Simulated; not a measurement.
Isolated molecules relaxed with PBE0-D4/def2-TZVP; ΔE leaves out vibrations. CCSD(T)/CBS adds triple-zeta CCSD(T) − MP2 to the extrapolated MP2 energy (def2 sets, frozen cores). Functionals use def2-TZVPP. Each species was taken in one conformer, which may not be the lowest.

Consider the redistribution: `CBNC[SiH3]` + `F[SiH2]C=S` → `CBC=S` + `F[SiH2]NC[SiH3]`.

(1) Is it downhill or uphill in electronic energy at CCSD(T)/CBS, and by how much? (Estimate.)

(2) What do these levels give: PBE-D4, PBE0-D4, ωB97X-V, ωB97M-V, B2PLYP, PBE, r2SCAN, PBE0, CCSD/def2-TZVPP, MP2/def2-QZVPP, SCS-MP2/def2-QZVPP, HF/CBS(def2)? (An estimate is asked.)

Largest T1 diagnostic among the species: 0.019.

Answers

(1) The program gave: Uphill: ΔE = +14.4 kcal/mol.

(2) The calculation gave: PBE-D4 12.6, PBE0-D4 13.1, ωB97X-V 14.2, ωB97M-V 13.9, B2PLYP 14.9, PBE 13.4, r2SCAN 12.2, PBE0 13.8, CCSD/def2-TZVPP 15.5, MP2/def2-QZVPP 13.9, SCS-MP2/def2-QZVPP 15.0, HF/CBS(def2) 16.4 kcal/mol.

The D4 term adds −1.5 kcal/mol with B3LYP and −0.8 kcal/mol with PBE0; it sums over pairs of atoms, weighted by their polarisabilities, and B3LYP, whose exchange is more repulsive, gets the larger term. In def2-TZVPP, CCSD(T) changes the Hartree–Fock value by −1.6 kcal/mol (the triples alone add −0.6 kcal/mol) and MP2 changes it by −2.3 kcal/mol.

B3LYP here is the variant with VWN-RPA as its local correlation; programs differ in this.

Wall-clock times of runs on species here (7 to 15 atoms): PBE-D4/def2-TZVPP single point (4 runs), 1.6 to 2.4 s each on 2 to 4 threads; B97M-V/def2-TZVPP single point (2 runs), 8.5 s each on 2 threads; PBE0-D4/def2-TZVP relaxation (4 runs), 19 to 28 s each on 2 to 4 threads; PBE0-D4/def2-TZVP vibrational analysis (2 runs), 83 to 98 s each on 2 threads. They ran on various Arm Neoverse and Intel Xeon processors. The hosts were shared, and the program was a development build.
